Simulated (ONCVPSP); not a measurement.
## fermium: ONCV pseudisation with PBE, scalar-relativistic reference atom.

- Element: fermium (Fm)
- Generator: ONCVPSP 4.0.1
- Type: optimised norm-conserving Vanderbilt (ONCV)
- Functional: PBE
- Relativity: scalar-relativistic
- Frozen core: [Xe] 4f14 5d10
- Valence charge: 22
- Reference configuration: 5f12 6s2 6p6 7s2
- Partial waves: 6s+7s: rc 2.25 bohr, ncon 4, nbas 8, qcut 5.1 1/bohr, 2 projectors; 6p: rc 2.55 bohr, ncon 4, nbas 8, qcut 6.6 1/bohr, 3 projectors, debl 2.1 Ha; d scattering state at 0.09 Ha: rc 2.10 bohr, ncon 4, nbas 8, qcut 5.1 1/bohr, 2 projectors, debl 1 Ha; 5f: rc 1.35 bohr, ncon 4, nbas 8, qcut 14.8 1/bohr, 1 projector
- Local potential: polynomial inside 1.30 bohr (lpopt 5, dvloc0 0 Ha)
- Core correction: polynomial model core, fcfact 0.2

In the d channel the program set the typed energies aside and used 0.050, 1.050 Ha.

Results:

| Item | Value |
| --- | --- |
| Cutoffs needed | 74 Ha and 84 Ha (the cutoffs (Ha) at which the residual kinetic energy of the hardest occupied pseudo-wave falls to 1 and 0.1 mHa per electron) |
| Ghost test | ghosts flagged at negative energy: s at -21.8 eV; GHOST(+) flagged for p at 196.6 eV; a true bound ghost makes a file unfit for plane-wave use |
| Largest excitation error | +76 meV (all-electron minus pseudo) for 5f11 6s2 6p6 7s2, out of 4 test configurations |
| rms error of d²Exc/dni dnj | 4.19 mHa without and 1.73 mHa with the model core |

Generation and tests took about 9.1 s on one core of a shared server CPU.
